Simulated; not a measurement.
Consider the cleavage of the B–B bond: `BB1C=C1` + `N=C(O)Cl` → `BOC(=N)Cl` + `B1C=C1`.

Gas-phase electronic energies from the program, PBE0-D4/def2-TZVP geometries. CCSD(T)/CBS adds triple-zeta CCSD(T) − MP2 to the extrapolated MP2 energy (def2 sets, frozen cores). This one scheme is used for every species. Functionals use def2-TZVPP. B3LYP here is the variant with VWN-RPA as its local correlation; programs differ in this. One conformer a species, not always the lowest.

(1) Is it downhill or uphill in electronic energy at CCSD(T)/CBS, and by how much? (Best estimate.)

(2) What do these levels give: PBE-D4, B97M-V, PBE0-D4, B3LYP-D4, BHLYP-D4, revPBE, r2SCAN, BHLYP, RPA@PBE/def2-TZVPP, HF/def2-SVP, SCS-MP2/def2-TZVPP, MP2/CBS(def2)? (Estimate.)

(3) What do rigid-rotor, harmonic-oscillator terms from PBE0-D4/def2-TZVP frequencies (298.15 K, 1 bar) make of the CCSD(T)/CBS value? (Best estimate.)

Largest T1 diagnostic among the species: 0.014.

## Answers

(1) The calculation gave: Downhill: ΔE = -93.5 kJ/mol.

(2) Computed: PBE-D4 -74.5, B97M-V -77.2, PBE0-D4 -79.9, B3LYP-D4 -90.4, BHLYP-D4 -96.8, revPBE -70.7, r2SCAN -79.2, BHLYP -95.7, RPA@PBE/def2-TZVPP -99.4, HF/def2-SVP -105.6, SCS-MP2/def2-TZVPP -99.3, MP2/CBS(def2) -95.0 kJ/mol.

(3) Computed: ΔZPE = -2.3 kJ/mol, ΔH = -95.9 kJ/mol, ΔS = -2 J/(mol·K), ΔG = -95.3 kJ/mol.

From PBE to PBE0 (25 % exact exchange), in def2-TZVPP and without D4, ΔE moves by −5.6 kJ/mol. At CCSD(T), def2-SVP lies −12.8 kJ/mol from the extrapolated value and def2-TZVPP −1.8 kJ/mol.

Wall times of runs on species here (6 to 8 atoms): CCSD(T)/def2-SVP single point (4 runs), 0.35 to 7.5 s each; BHLYP-D4/def2-TZVPP single point (4 runs), 0.9 to 6 s each; B97M-V/def2-TZVPP single point (4 runs), 2.9 to 19 s each; PBE0-D4/def2-TZVP vibrational analysis (4 runs), 16 s to 3.9 min each. They ran on 2 threads of various Arm Neoverse processors. The hosts were shared, and the program was a development build.
